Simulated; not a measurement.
A set of 12 reactions (ligand exchange), with CCSD(T)/CBS values in kJ/mol:

```
                                                                reaction      ΔE
        `[OH][Zr]([OH])([OH])[I]` + H–F → `[OH][Zr]([OH])([OH])[F]` + HI   -10.7
 `[CH3][Sc]([NH2])[NH2]` + `O[SiH3]` → `[CH3][Sc]([NH2])[O][SiH3]` + NH₃  -107.9
`C[O][Zr]([OH])([F])[Se]C` + NH₃ → `C[O][Zr]([NH2])([OH])[F]` + `C[SeH]`    45.2
                                    `CC(=N)BO` + CH₃SH → `CSBO` + `CC=N`   -67.0
             `[OH][AlH][NH][SiH3]` + H₂Te → `[SiH3][NH][AlH][TeH]` + H₂O    11.7
       `F[CH](F)[GeH2][SiH3]` + `CCSS` → `CCSS[SiH3]` + `F[CH](F)[GeH3]`   -38.3
               `[CH3][Al]([OH])[F]` + CH₃SH → `C[S][Al]([CH3])[F]` + H₂O    32.0
                             `B[SiH](C)Cl` + `BN` → `BN[SiH](C)Cl` + BH₃   -75.7
                                   `NC(F)[TeH]` + PH₃ → `P[TeH]` + `NCF`   -90.3
                `[SiH3]O[SiH2]S` + `C[SeH]` → `C[Se][SiH2]S` + `O[SiH3]`    46.4
      `[OH][Al]([F])[CH2][SeH]` + H₂Te → `[OH][Al]([F])[TeH]` + `C[SeH]`  -101.0
          `[NH]=[V]([F])([F])[Cl]` + H–F → `[NH]=[V]([F])([F])[F]` + HCl     3.3
```

Program: an electronic-structure code. Geometries: PBE0-D4/def2-TZVP. ΔE: electronic, gas phase. CBS: MP2 limit from def2 TZ/QZ plus the TZ coupled-cluster correction, frozen cores. This one scheme is used for every species. DFT in def2-TZVPP. B3LYP here is the variant with VWN-RPA as its local correlation; programs differ in this. def2 core potentials past Kr. For Ge, I, Sc, Se, Te, V, Zr outer-core shells are correlated without core-valence functions, which leaves a few kJ/mol of doubt a bond. Scalar relativity is left out up to krypton. Each species was taken in one conformer, which may not be the lowest. Close contacts that the SMILES don't draw, and that count in the energies: Se···Al 2.74 Å in `[OH][Al]([F])[CH2][SeH]`.

(1) Give the mean, mean absolute and largest difference (level minus CCSD(T)/CBS, kJ/mol) for: PBE-D4, PBE0-D4, B3LYP-D4, ωB97X-V, B2PLYP, PBE, PBE0, MP2/def2-TZVPP, CCSD(T)/def2-TZVPP, HF/def2-QZVPP, SCS-MP2/def2-QZVPP, HF/CBS(def2), MP2/CBS(def2), CCSD/CBS(def2). (Estimate.)

The largest T1 diagnostic in the set is 0.030, for `[NH]=[V]([F])([F])[Cl]` (customary mark 0.02).

CCSD(T)/CBS is a level of theory with its own doubt, and the functionals carry their triple-zeta basis error, so these figures describe this set and don't rank the functionals.

## Answers

(1) The calculation gave: 
```json
{"level": "PBE-D4", "mean": "0.0", "mean absolute": "8.2", "largest": "22.2"}
{"level": "PBE0-D4", "mean": "-0.5", "mean absolute": "4.9", "largest": "13.8"}
{"level": "B3LYP-D4", "mean": "0.6", "mean absolute": "5.7", "largest": "-13.4"}
{"level": "ωB97X-V", "mean": "-0.7", "mean absolute": "6.5", "largest": "-17.1"}
{"level": "B2PLYP", "mean": "1.4", "mean absolute": "5.3", "largest": "15.0"}
{"level": "PBE", "mean": "0.2", "mean absolute": "9.3", "largest": "26.4"}
{"level": "PBE0", "mean": "-0.3", "mean absolute": "6.0", "largest": "17.5"}
{"level": "MP2/def2-TZVPP", "mean": "1.0", "mean absolute": "4.2", "largest": "10.1"}
{"level": "CCSD(T)/def2-TZVPP", "mean": "2.0", "mean absolute": "3.2", "largest": "8.3"}
{"level": "HF/def2-QZVPP", "mean": "-1.4", "mean absolute": "13.0", "largest": "27.9"}
{"level": "SCS-MP2/def2-QZVPP", "mean": "-0.3", "mean absolute": "3.6", "largest": "-8.1"}
{"level": "HF/CBS(def2)", "mean": "-1.4", "mean absolute": "13.1", "largest": "28.3"}
{"level": "MP2/CBS(def2)", "mean": "-1.0", "mean absolute": "6.2", "largest": "12.9"}
{"level": "CCSD/CBS(def2)", "mean": "-0.3", "mean absolute": "2.5", "largest": "-5.1"}
```

Wall times of runs on species here (2 to 14 atoms): PBE-D4/def2-TZVPP single point (40 runs), 0.2 to 12 s each on 2 to 4 threads, plus one NVIDIA H100 GPU for 3 of the runs; B3LYP-D4/def2-TZVPP single point (40 runs), 0.25 to 19 s each on 2 to 4 threads, plus one NVIDIA H100 GPU for 3 of the runs; CCSD(T)/def2-QZVPP single point (10 runs), 0.75 to 18 s each on 2 to 4 threads; MP2/def2-QZVPP single point (30 runs), 3.2 to 70 s each on 2 to 4 threads, plus one NVIDIA H100 GPU for 4 of the runs; PBE0-D4/def2-TZVP relaxation (40 runs), 0.65 s to 2.6 min each on 2 to 4 threads, plus one NVIDIA H100 GPU for 4 of the runs; PBE0-D4/def2-TZVP vibrational analysis (34 runs), 0.8 s to 9.5 min each on 2 to 4 threads, plus one NVIDIA H100 GPU for 2 of the runs. They ran on various AMD EPYC, Arm Neoverse and Intel Xeon processors (where recorded). Some hosts and some GPUs were shared, so the times are rough. The program was a development build.
